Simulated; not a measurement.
Consider the formal exchange of groups at a B–O bond: `B[O][AlH][BH2]` + `FC[SiH2]F` → `BC(F)[SiH2]F` + `[BH2][AlH][OH]`.

Computed with an electronic-structure code on PBE0-D4/def2-TZVP structures; ΔE is electronic, products minus reactants. CBS: MP2 limit from def2 TZ/QZ plus the TZ coupled-cluster correction, frozen cores. DFT in def2-TZVPP. One conformer a species, not always the lowest.

```tsv
level	ΔE (kcal/mol)	difference from CCSD(T)/CBS
revPBE-D4	26.9	-2.6
BLYP-D4	29.6	0.1
PBE0-D4	28.3	-1.2
r2SCANh-D4	28.8	-0.7
ωB97X-V	29.4	-0.1
ωB97M-V	29.1	-0.4
PBE0	28.8	-0.7
r2SCAN0	29.4	-0.1
BHLYP	32.3	2.8
LC-ωPBE	29.2	-0.3
RPA@PBE/def2-TZVPP	30.3	0.8
HF/def2-SVP	36.7	7.2
CCSD/def2-SVP	34.0	4.5
SCS-MP2/def2-TZVPP	31.0	1.5
CCSD(T)/def2-TZVPP	29.9	0.4
HF/CBS(def2)	35.1	5.6
CCSD(T)/CBS	29.5	0
```

(1) What do rigid-rotor, harmonic-oscillator terms from PBE0-D4/def2-TZVP frequencies (298.15 K, 1 bar) make of the CCSD(T)/CBS value? (An estimate is asked.)

Largest T1 diagnostic among the species: 0.014.

## Answers

(1) The program gave: ΔZPE = -0.9 kcal/mol, ΔH = +28.4 kcal/mol, ΔS = -9 J/(mol·K), ΔG = +29.1 kcal/mol. Modes under 50 cm⁻¹ make the entropy rough.

Leaving LDA and LC-ωPBE aside and taking each functional with its dispersion term where it has one, the values, not all of them listed here, spread over 4.9 kcal/mol, from revPBE-D4 to BHLYP-D4. At CCSD(T), def2-SVP lies +4.3 kcal/mol from the extrapolated value and def2-TZVPP +0.4 kcal/mol.

CCSD(T)/CBS has its own doubt, a few kJ/mol and more with outer-core shells, so smaller differences from it don't rank the levels.

Wall-clock times of runs on species here (7 to 10 atoms): revPBE-D4/def2-TZVPP single point (4 runs), 0.85 to 2.2 s each; BHLYP-D4/def2-TZVPP single point (4 runs), 1.4 to 2.9 s each; wB97X-V/def2-TZVPP single point (4 runs), 5.5 to 8.5 s each; PBE0-D4/def2-TZVP vibrational analysis (4 runs), 46 s to 1.7 min each. They ran on 2 to 4 threads of Arm Neoverse V1 or Arm Neoverse V2 (where recorded). Some hosts were shared, so the times are rough. The program was a development build.
